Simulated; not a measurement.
Relaxation of ClH6OW (9 atoms, charge 0, multiplicity 2), to a largest force component of 0.03 eV/Å in at most 50 steps.

These are results of UKS PBE0/def2-SVP, not measurements.

```xyz
9
Properties=species:S:1:pos:R:3:forces:R:3
W 0.167 0.112 -0.477 0.00 0.01 -0.13
Cl 0.234 -0.737 3.014 0.43 0.77 0.93
O 1.821 -0.129 0.334 0.00 -0.03 -0.05
H 1.919 -0.566 1.193 0.01 0.03 0.03
H -0.442 1.698 -0.319 0.00 0.00 0.01
H -1.290 0.110 0.365 -0.01 0.00 0.00
H -0.827 -1.243 -0.665 0.01 0.03 0.01
H 0.209 -0.361 -2.108 0.01 0.00 0.00
H 0.706 0.165 3.872 -0.44 -0.81 -0.81
```

Question: Where does it end, and by what steps?

Answer: It did not converge within its limit. The force dipped under the threshold on the way, but the program's further checks kept it going. After 49 steps the energy has fallen by 0.148 eV; H9 moved furthest, 1.94 Å.

```
step  energy less start (eV)  largest force component (eV/Å)  accepted
   0                  0.0000                           0.925       yes
   2                 -0.0552                           0.390       yes
   4                 -0.0930                           0.097       yes
   6                 -0.1049                           0.149       yes
   8                 -0.1096                           0.084       yes
  10                 -0.1106                           0.080       yes
  12                 -0.1124                           0.058       yes
  14                 -0.1132                           0.050       yes
  16                 -0.1134                           0.038       yes
  18                 -0.1122                           0.278        no
  20                 -0.1144                           0.088       yes
  22                 -0.1136                           0.210        no
  24                 -0.1158                           0.063       yes
  26                 -0.1165                           0.058       yes
  28                 -0.1174                           0.112       yes
  30                 -0.1159                           0.197        no
  32                 -0.1185                           0.040       yes
  34                 -0.1190                           0.057       yes
  36                 -0.1196                           0.140       yes
  38                 -0.1203                           0.065       yes
  40                 -0.1223                           0.170       yes
  42                 -0.1254                           0.169       yes
  44                 -0.1328                           0.153       yes
  46                 -0.1379                           0.356       yes
  48                 -0.1453                           0.189       yes
  49                 -0.1476                           0.127       yes
```

```xyz
9
Properties=species:S:1:pos:R:3
W 0.213 0.139 -0.326
Cl 0.656 -0.789 3.143
O 1.960 0.174 0.279
H 2.211 -0.105 1.176
H -0.411 1.700 -0.591
H -1.037 0.448 0.777
H -0.780 -1.171 0.062
H 0.007 -0.901 -1.655
H -0.322 -0.448 2.345
```

The run took 88 s on 4 threads of Arm Neoverse V2, on a shared host, peak memory 0.27 GiB.
